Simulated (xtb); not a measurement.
Al$_{2}$Cl$_{4}$F$_{2}$, singlet, geometry from GFN2-xTB (such geometries of metal compounds can be far from the true shape).

xtb was given this input:
```
$ xtb mol.xyz --gfn 1 --vipea --json

# file mol.xyz
8

Al     1.46419259    -0.01042958     0.00597718
Al    -1.46419259     0.01042958    -0.00597718
F      0.00824385     1.15836067     0.00177834
Cl     2.17412559    -0.01837223     1.88856022
Cl     2.18951229    -0.01271037    -1.87074682
F     -0.00824385    -1.15836067    -0.00177834
Cl    -2.18951229     0.01271037     1.87074682
Cl    -2.17412559     0.01837223    -1.88856022
```

Q: Predict the vertical ionisation energy (with the method's empirical shift) from GFN1-xTB (xtb).

A: 10.20 eV

Q: What is the computed vertical electron affinity (with the method's empirical shift) (GFN1-xTB)?

A: 0.41 eV
